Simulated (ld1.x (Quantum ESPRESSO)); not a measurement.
**Building the TM potential for At (Z = 85) (LDA (PZ), scalar-relativistic).**

The input file (ld1.x (Quantum ESPRESSO) 7.5):

```
&input
   title='At', zed=85., rel=1, dft='PZ', iswitch=3,
   config='[Xe] 4f14 5d10 6s2 6p5',
   nld=3, rlderiv=1.80, eminld=-11.0, emaxld=5.0, deld=0.04
 /
 &inputp
   pseudotype=2, tm=.true., lloc=-2, rcloc=1.60,
   nlcc=.false.,
   file_pseudopw='At.UPF', file_wfcaegen='ae.wfc', file_wfcncgen='nc.wfc', file_beta='beta', file_chi='chi'
 /
3
6S  1  0   2.00   0.00  1.65  1.65  0.0
5P  2  1   6.00   0.00  1.60  1.60  0.0
5D  3  2  10.00   0.00  1.50  1.50  0.0
 &test
   configts(1)='5p6 5d10 6s2 6p5'
 /
```

Command:

```bash
ld1.x < At.in > At.out
```

Resulting log (shortened: banner, matrices, multipoles, cross overlaps and the repeated all-electron block are left out):

```
Program LD1 v.7.5
     --------------------------- All-electron run ----------------------------

     At
     scalar relativistic calculation

     atomic number is 85.00
     dft =PZ   lsd =0 sic =0 latt =0  beta=0.20 tr2=1.0E-14
     Exchange-correlation= PZ
                           (   1   1   0   0   0   0   0)
     mesh =1285 r(mesh) = 100.21809 a.u. xmin = -7.00 dx = 0.01250
     1 Ry =  13.60569312 eV, c = 137.03599908

     n l     nl                  e(Ry)          e(Ha)          e(eV)
     1 0     1S 1( 2.00)     -7046.3846     -3523.1923    -95870.9470
     2 0     2S 1( 2.00)     -1277.5264      -638.7632    -17381.6319
     2 1     2P 1( 6.00)     -1086.5994      -543.2997    -14783.9384
     3 0     3S 1( 2.00)      -311.6756      -155.8378     -4240.5624
     3 1     3P 1( 6.00)      -257.5354      -128.7677     -3503.9471
     4 0     4S 1( 2.00)       -73.3487       -36.6743      -997.9593
     4 1     4P 1( 6.00)       -55.6203       -27.8102      -756.7533
     3 2     3D 1(10.00)      -204.8528      -102.4264     -2787.1641
     5 0     5S 1( 2.00)       -13.7244        -6.8622      -186.7305
     5 1     5P 1( 6.00)        -8.5923        -4.2962      -116.9044
     4 2     4D 1(10.00)       -35.9057       -17.9528      -488.5219
     4 3     4F 1(14.00)       -14.3215        -7.1608      -194.8542
     5 2     5D 1(10.00)        -2.9204        -1.4602       -39.7343
     6 0     6S 1( 2.00)        -1.4452        -0.7226       -19.6632
     6 1     6P 1( 5.00)        -0.5038        -0.2519        -6.8543

     final scf error:  4.1E-15 reached in  28 iterations

     Etot =  -45711.929594 Ry,  -22855.964797 Ha, -621942.486112 eV

     Ekin =   52245.884097 Ry,   26122.942049 Ha,  710841.465964 eV
     Encl = -114594.920005 Ry,  -57297.460002 Ha,-1559143.315041 eV
     Eh   =   17435.586955 Ry,    8717.793477 Ha,  237223.245526 eV
     Exc  =    -798.480641 Ry,    -399.240320 Ha,  -10863.882561 eV

     normalization and overlap integrals

     s(1S/1S) =  1.000000  <r> =   0.0153  <r2> =    0.0003  r(max) =   0.0093
     s(2S/2S) =  1.000000  <r> =   0.0643  <r2> =    0.0049  r(max) =   0.0541
     s(2P/2P) =  1.000000  <r> =   0.0588  <r2> =    0.0042  r(max) =   0.0454
     s(3S/3S) =  1.000000  <r> =   0.1660  <r2> =    0.0315  r(max) =   0.1526
     s(3P/3P) =  1.000000  <r> =   0.1686  <r2> =    0.0330  r(max) =   0.1545
     s(4S/4S) =  1.000000  <r> =   0.3634  <r2> =    0.1490  r(max) =   0.3438
     s(4P/4P) =  1.000000  <r> =   0.3887  <r2> =    0.1716  r(max) =   0.3660
     s(3D/3D) =  1.000000  <r> =   0.1529  <r2> =    0.0273  r(max) =   0.1249
     s(5S/5S) =  1.000000  <r> =   0.7878  <r2> =    0.6946  r(max) =   0.7370
     s(5P/5P) =  1.000000  <r> =   0.8947  <r2> =    0.9009  r(max) =   0.8145
     s(4D/4D) =  1.000000  <r> =   0.4066  <r2> =    0.1906  r(max) =   0.3706
     s(4F/4F) =  1.000000  <r> =   0.4178  <r2> =    0.2072  r(max) =   0.3270
     s(5D/5D) =  1.000000  <r> =   1.1235  <r2> =    1.4504  r(max) =   0.9703
     s(6S/6S) =  1.000000  <r> =   1.9474  <r2> =    4.2769  r(max) =   1.7029
     s(6P/6P) =  1.000000  <r> =   2.6292  <r2> =    7.9520  r(max) =   2.1594

     ------------------------ End of All-electron run ------------------------

     --------------------- Generating NC pseudopotential ---------------------

      Generating local potential from pseudized AE potential:
      Matching radius rcloc =   1.6000
      Enforcing V''(0)=0 (lloc=-2)

      Local pseudo, rcloc= 1.620 Estimated cut-off energy=    12.24 Ry

      Wfc   6S  rcut= 1.661  Using Troullier-Martins method

      Wfc   5P  rcut= 1.620  Using Troullier-Martins method

      Wfc   5D  rcut= 1.503  Using Troullier-Martins method

     ------------------- End of pseudopotential generation -------------------

     Computing logarithmic derivative in   1.80150
     Computing logarithmic derivative in   1.80150
     Computing the partial wave expansion
     R is outside the sphere for l=    0 j= 0.00
     R is outside the sphere for l=    1 j= 0.00
     R is outside the sphere for l=    2 j= 0.00

     ---------------------- Testing the pseudopotential ----------------------

     At
     scalar relativistic calculation

     atomic number is 85.00   valence charge is 23.00
     dft =PZ   lsd =0 sic =0 latt =0  beta=0.20 tr2=1.0E-14
     mesh =1285 r(mesh) = 100.21809 xmin = -7.00 dx = 0.01250

     n l     nl             e AE (Ry)        e PS (Ry)    De AE-PS (Ry)
     2 1     5P   1( 6.00)       -8.59232       -8.59231       -0.00000
     3 2     5D   1(10.00)       -2.92042       -2.92044        0.00002
     1 0     6S   1( 2.00)       -1.44522       -1.44522        0.00001
     3 1     6P   1( 5.00)       -0.50378       -0.47068       -0.03310  !

     eps = 9.9E-15  iter = 17

     Etot =  -45711.929594 Ry,  -22855.964797 Ha, -621942.486112 eV
     Etotps =  -418.594190 Ry,    -209.297095 Ha,   -5695.264089 eV

     Ekin =     144.056380 Ry,      72.028190 Ha,    1959.986901 eV
     Encl =    -793.076984 Ry,    -396.538492 Ha,  -10790.362064 eV
     Ehrt =     342.742331 Ry,     171.371166 Ha,    4663.246978 eV
     Ecxc =     -32.340161 Ry,     -16.170081 Ha,    -440.010310 eV
     Epseu=     -79.975756 Ry,     -39.987878 Ha,   -1088.125594 eV

     ---------------------- End of pseudopotential test ----------------------
```

Generation and configuration tests took about 4.1 s on one core of a shared server CPU.
